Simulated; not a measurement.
A set of 12 reactions (isomerisation), with CCSD(T)/CBS values in kJ/mol:

```csv
reaction,ΔE
`S[SiH2][CH2][GeH3]` → `[SiH3][CH2][GeH2][SH]`,12.2
`C=C1OCC1=O` → `OC=C=C1CO1`,163.0
`ClC[BH][GeH3]` → `C[B](Cl)[GeH3]`,-161.7
`CN1C[SiH]1F` → `C=C(F)[SiH2]N`,64.7
`C=CCC1CO1` → `C=C1CC1(C)O`,11.4
`N=C[SiH2][GeH2][F]` → `N[Si]1(F)[CH2][GeH2]1`,-178.4
`B/C=C/CCl` → `C=CB(C)Cl`,-200.2
`C=C1OCC1=O` → `Oc1ccco1`,-101.0
`C/C=C/CO` → `OCC1CC1`,29.8
`[CH3][SnH2][NH][SiH3]` → `N[CH]([SiH3])[SnH3]`,161.3
`CC(O)(O)C=O` → `COC(O)C=O`,67.1
`B/C=C/CCl` → `CB/C=C/Cl`,-49.8
```

Program: an electronic-structure code. Geometries: PBE0-D4/def2-TZVP. ΔE: electronic, gas phase. CCSD(T)/CBS adds triple-zeta CCSD(T) − MP2 to the extrapolated MP2 energy (def2 sets, frozen cores). Double bonds are as drawn, so ΔE can hold a change between cis and trans. Functionals use def2-TZVPP. B3LYP here is the variant with VWN-RPA as its local correlation; programs differ in this. Elements past krypton have def2 core potentials. For Ge, Sn outer-core shells are correlated without core-valence functions, which leaves a few kJ/mol of doubt a bond. Scalar relativity is left out up to krypton. Each species was taken in one conformer, which may not be the lowest. Close contacts that the SMILES don't draw, and that count in the energies: B···Cl 2.16 Å in `ClC[BH][GeH3]`.

Give the mean, mean absolute and largest difference (level minus CCSD(T)/CBS, kJ/mol) for: PBE-D4, PBE0-D4, B3LYP-D4, ωB97X-V, B2PLYP, PBE0, B3LYP, HF/def2-TZVPP, MP2/def2-TZVPP, CCSD(T)/def2-TZVPP, MP2/def2-QZVPP, HF/CBS(def2), MP2/CBS(def2), CCSD/CBS(def2). (Best estimate.)

The calculation gave: 
| level | mean | mean absolute | largest |
| --- | --- | --- | --- |
| PBE-D4 | -3.0 | 8.0 | -25.2 |
| PBE0-D4 | -4.0 | 5.4 | -17.9 |
| B3LYP-D4 | 0.2 | 7.2 | 22.1 |
| ωB97X-V | 0.0 | 5.5 | -14.7 |
| B2PLYP | 0.5 | 4.0 | 14.0 |
| PBE0 | -3.9 | 5.3 | -16.6 |
| B3LYP | 0.4 | 8.2 | 23.5 |
| HF/def2-TZVPP | 6.6 | 15.7 | 39.0 |
| MP2/def2-TZVPP | -2.1 | 5.4 | 15.0 |
| CCSD(T)/def2-TZVPP | 1.1 | 3.4 | 13.2 |
| MP2/def2-QZVPP | -2.6 | 6.9 | -17.0 |
| HF/CBS(def2) | 7.1 | 15.7 | 38.7 |
| MP2/CBS(def2) | -3.2 | 8.1 | -22.5 |
| CCSD/CBS(def2) | 0.2 | 1.3 | -3.4 |

The largest T1 diagnostic in the set is 0.015, for `C=C1OCC1=O` (customary mark 0.02).

CCSD(T)/CBS is a level of theory with its own doubt, and the functionals carry their triple-zeta basis error, so these figures describe this set and don't rank the functionals.

Wall times of runs on species here (10 to 14 atoms): PBE-D4/def2-TZVPP single point (22 runs), 1.2 to 3.5 s each; PBE0-D4/def2-TZVPP single point (22 runs), 1.4 to 4.6 s each; wB97X-V/def2-TZVPP single point (22 runs), 3.2 to 12 s each; PBE0-D4/def2-TZVP relaxation (22 runs), 11 s to 1.7 min each; PBE0-D4/def2-TZVP vibrational analysis (15 runs), 73 s to 3.8 min each; CCSD(T)/def2-TZVPP single point (22 runs), 30 s to 15 min each. They ran on 4 threads of various AMD EPYC, Arm Neoverse and Intel Xeon processors. The hosts were shared with other jobs. The program was a development build.
